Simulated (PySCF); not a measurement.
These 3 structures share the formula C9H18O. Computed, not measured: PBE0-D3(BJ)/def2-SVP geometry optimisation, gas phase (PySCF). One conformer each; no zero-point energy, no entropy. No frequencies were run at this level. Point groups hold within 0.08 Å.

**Question.** Order them by energy at this level, lowest first, and give relative energies in kcal/mol.
A. `[CH3:1][CH:2]([CH3:3])[C@@H:4]1[CH2:5][C@H:6]([CH3:7])[CH2:8][CH2:9][O:10]1` with C1–C2–C4–C5 64°, C2–C4–C5–C6 -178°, C4–C5–C6–C7 177°, C5–C6–C8–C9 -51°, C6–C8–C9–O10 55°
B. `[CH2:1]=[CH:2][CH2:3][C:4]([CH3:5])([CH3:6])[O:7][CH:8]([CH3:9])[CH3:10]` with C1–C2–C3–C4 124°, C2–C3–C4–C5 -60°, C3–C4–O7–C8 -179°, C4–O7–C8–C9 -120°
C. `[CH3:1][CH2:2][C@H:3]([O:4][CH3:5])[CH:6]1[CH2:7][CH2:8][CH2:9][CH2:10]1` with C1–C2–C3–O4 59°, C2–C3–O4–C5 74°, C2–C3–C6–C7 -57°, C3–C6–C7–C8 -160°, C6–C7–C8–C9 16°, C7–C8–C9–C10 10°, C8–C9–C10–C6 -32°

**Answer.** A (0.0), C (11.5), B (26.1).

As drawn, the highest has a C=C bond outside aromatic rings, which the lowest lacks.

```json
{"SMILES": "CC(C)[C@@H]1C[C@H](C)CCO1", "E (Eh)": "-428.23774", "E rel (kcal/mol)": "0.0", "dipole (D)": "1.28", "point group": "C1", "A, B, C (MHz)": "2333, 834.6, 714.4"}
{"SMILES": "CC[C@H](OC)C1CCCC1", "E (Eh)": "-428.21943", "E rel (kcal/mol)": "11.5", "dipole (D)": "1.03", "point group": "C1", "A, B, C (MHz)": "2059, 853.2, 674.6"}
{"SMILES": "C=CCC(C)(C)OC(C)C", "E (Eh)": "-428.19611", "E rel (kcal/mol)": "26.1", "dipole (D)": "1.42", "point group": "C1", "A, B, C (MHz)": "1898, 817.5, 716.0"}
```

Time and hardware: 3 timed runs behind this (PBE0-D3(BJ)/def2-SVP geometry optimisation; inputs of 28 atoms) took 2.9 to 7.1 min of wall time each, on one thread (processor not recorded).
